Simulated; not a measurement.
Reactions of CH₃FO₃W (`C[O][W](=[O])(=[O])[F]`).

Isolated molecules relaxed with PBE0-D4/def2-TZVP; ΔE leaves out vibrations. CCSD(T)/CBS is the MP2 limit (def2-TZVPP, def2-QZVPP) plus CCSD(T) − MP2 in def2-TZVPP, frozen cores. This one scheme is used for every species. DFT in def2-TZVPP. def2 core potentials past Kr. For Ge, W outer-core shells are correlated without core-valence functions, which leaves a few kJ/mol of doubt a bond. Scalar relativity is left out up to krypton. One conformer a species, not always the lowest.

```json
{"reaction": "`C[O][W](=[O])(=[O])[F]` + `CC(F)(F)Cl` → `[O]=[W](=[O])([F])[F]` + `COC(C)(F)Cl`", "CCSD(T)/CBS(def2) (kJ/mol)": "-11"}
{"reaction": "`C[O][W](=[O])(=[O])[F]` + `C=N` → `C=NC` + `[O]=[W](=[O])([OH])[F]`", "CCSD(T)/CBS(def2) (kJ/mol)": "-28"}
{"reaction": "`C[O][W](=[O])(=[O])[F]` + `[SiH]S` → `CS[SiH]` + `[O]=[W](=[O])([OH])[F]`", "CCSD(T)/CBS(def2) (kJ/mol)": "?"}
{"reaction": "`C[O][W](=[O])(=[O])[F]` + `C[N](C)[Ge][N](C)C` → `C[O][W](=[O])(=[O])[N](C)C` + `C[N](C)[Ge][F]`", "CCSD(T)/CBS(def2) (kJ/mol)": "-45"}
```

Fill in the missing values. (Estimate.)

The program gave: `C[O][W](=[O])(=[O])[F]` + `[SiH]S` → `CS[SiH]` + `[O]=[W](=[O])([OH])[F]`: -37.7 kJ/mol.

Largest T1 diagnostic: 0.023, for `[O]=[W](=[O])([OH])[F]`.

Wall-clock times of runs on species here: PBE0-D4/def2-TZVP vibrational analysis (10 runs), 11 s to 8.4 min each. They ran on 2 to 4 threads of various Arm Neoverse and Intel Xeon processors (where recorded). Some shared hosts; development build.
